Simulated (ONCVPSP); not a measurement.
Bk: excitation energies, all-electron against ONCV

Bk (Z = 97), optimised norm-conserving Vanderbilt (ONCV), made with ONCVPSP 4.0.1 (PBE, scalar-relativistic). Core [Xe] 4f14 5d10 6s2, reference 5f9 6p6 7s1 (charge +1). Waves: 7s: rc 3.20 bohr, ncon 4, nbas 8, qcut 1.9 1/bohr, 2 projectors, debl 3.6 Ha; 6p: rc 2.15 bohr, ncon 4, nbas 8, qcut 5.9 1/bohr, 2 projectors, debl 3.4 Ha; d scattering state at 0.09 Ha: rc 3.40 bohr, ncon 3, nbas 8, qcut 2.4 1/bohr, 2 projectors, debl 2.7 Ha; 5f: rc 1.10 bohr, ncon 3, nbas 7, qcut 10.5 1/bohr, 2 projectors, debl 1.3 Ha. Local part: polynomial inside 1.10 bohr (lpopt 5, dvloc0 2 Ha). Core correction: Teter function, fcfact 3, rcfact 1.1.

In the d channel the program set the typed energies aside and used -0.241, 2.459 Ha.

Energies are relative to the spin-unpolarised reference configuration 5f9 6p6 7s1; without spin polarisation the order of configurations can differ from experiment.

Task: Give the all-electron excitation energy and the error of the potential for: 5f9 6p6 7s2; 5f9 6p6 7s0; 5f8 6p6 7s0; 5f8 6p6 6d1 7s1.

Result:

```json
{"valence configuration": "5f9 6p6 7s2", "charge": "0", "ΔE all-electron (eV)": "-6.525", "error AE − PS (meV)": "+6.9"}
{"valence configuration": "5f9 6p6 7s0", "charge": "+2", "ΔE all-electron (eV)": "12.179", "error AE − PS (meV)": "-9.6"}
{"valence configuration": "5f8 6p6 7s0", "charge": "+3", "ΔE all-electron (eV)": "36.781", "error AE − PS (meV)": "+89"}
{"valence configuration": "5f8 6p6 6d1 7s1", "charge": "+1", "ΔE all-electron (eV)": "4.944", "error AE − PS (meV)": "-217"}
```

Note: ghosts flagged at negative energy: s at -251.4 eV, d at -202.0 eV (a further GHOST(-) flag falls on a real empty level of the atom); GHOST(+) flagged for s at 14.6 eV, d at 14.7 eV, p at 18.1 eV, d at 307.4 eV. A true bound ghost makes a file unfit for plane-wave use.

The ONCVPSP run behind this took 6 s on one thread (processor not recorded).
